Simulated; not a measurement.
C₈H₂₄Si₉⁻, a nanocrystal cut from zinc blende SiC (hydrogen-capped). Total charge -1; doublet. Geometry PBE-D4/def2-SVP, that of the neutral singlet; atoms count from 1.

```xyz
41

C     0.1292    1.7529   -3.1596
C     2.3592    0.8167   -0.5536
C    -1.9771    0.2310    2.5433
C     1.0467    0.0788    2.1257
C    -0.7572    1.0244   -0.2063
C     0.4635   -1.1420   -2.0394
C    -0.7879   -1.9319    0.7322
C     2.2719   -2.1166    0.2687
Si   -0.9992    2.1835   -1.6958
Si   -2.1324    1.4040    1.0569
Si    0.9432    1.2563    0.6308
Si    0.2128   -0.0903   -3.5990
Si    2.1706   -0.9491   -1.2231
Si   -0.3004    0.4757    3.4005
Si   -2.1774   -1.5701    1.9737
Si    0.9223   -1.7305    1.5438
Si   -0.9177   -0.7881   -0.7815
H    -0.2338    2.3142   -4.0478
H     1.1544    2.1263   -2.9532
H     3.3131    0.8823    0.0154
H     2.4350    1.5577   -1.3762
H    -2.7909    0.4742    3.2632
H     2.0407    0.2286    2.6069
H     0.3685   -2.2080   -2.3538
H    -0.8939   -2.9834    0.3786
H     3.2733   -2.0293    0.7451
H     2.1667   -3.1732   -0.0622
H    -0.7557    3.6096   -1.2656
H    -2.4321    2.0762   -2.1548
H    -2.0223    2.8388    1.5121
H    -3.4797    1.2257    0.4018
H     1.0675    2.6885    1.0943
H     1.3311   -0.3355   -4.5828
H    -1.0817   -0.4910   -4.2608
H     3.2544   -1.2622   -2.2276
H    -0.1652    1.8986    3.8848
H    -0.1855   -0.4347    4.5988
H    -2.0855   -2.5076    3.1527
H    -3.5275   -1.7670    1.3288
H     1.0415   -2.6576    2.7305
H    -2.2626   -0.9756   -1.4451
```

Single mean-field runs in def2-TZVP are fitted with def2-universal-jkfit. The highest occupied level of the charge -1 doublet lies above zero (up to 1.67 eV). By energy differences it is unbound by 0.51 eV (vertical, against the charge 0 singlet, at PBE0-D4/def2-TZVP) and held by the finite basis.

**Question.** Estimate the Mulliken populations of the heavy atoms from the PBE0/def2-TZVP orbitals of the program.

**Answer.** 
```tsv
atom	charge (e)	spin (α − β)
C1	-0.37	-0.06
C2	-0.33	-0.03
C3	-0.12	-0.13
C4	-0.15	-0.06
C5	0.11	-0.07
C6	-0.12	-0.06
C7	-0.11	-0.07
C8	-0.34	-0.02
Si9	0.02	0.15
Si10	-0.02	0.17
Si11	0.00	0.14
Si12	0.07	0.15
Si13	0.19	0.03
Si14	0.00	0.21
Si15	-0.01	0.22
Si16	0.14	0.04
Si17	-0.11	0.17
```
Mulliken values depend strongly on the basis.

**Question.** Where does the spin sit?

**Answer.** Summed by element: C -0.49, Si 1.27, H 0.22, of 1 unpaired in all. Largest on single atoms: Si15 0.22, Si14 0.21, Si17 0.17.

**Question.** And the Mayer bond orders between heavy atoms (over 0.3)?

**Answer.** C1–Si9 0.94 (1.90 Å); C1–Si12 0.96 (1.90 Å); C2–Si11 0.96 (1.90 Å); C2–Si13 0.97 (1.90 Å); C3–Si10 0.90 (1.90 Å); C3–Si14 0.88 (1.90 Å); C3–Si15 0.87 (1.90 Å); C4–Si11 0.95 (1.91 Å); C4–Si14 0.94 (1.90 Å); C4–Si16 0.96 (1.90 Å); C5–Si9 0.90 (1.90 Å); C5–Si10 0.88 (1.91 Å); C5–Si11 0.91 (1.91 Å); C5–Si17 0.91 (1.91 Å); C6–Si12 0.94 (1.90 Å); C6–Si13 0.95 (1.90 Å); C6–Si17 0.92 (1.90 Å); C7–Si15 0.93 (1.90 Å); C7–Si16 0.95 (1.90 Å); C7–Si17 0.95 (1.90 Å); C8–Si13 0.98 (1.90 Å); C8–Si16 0.97 (1.90 Å).
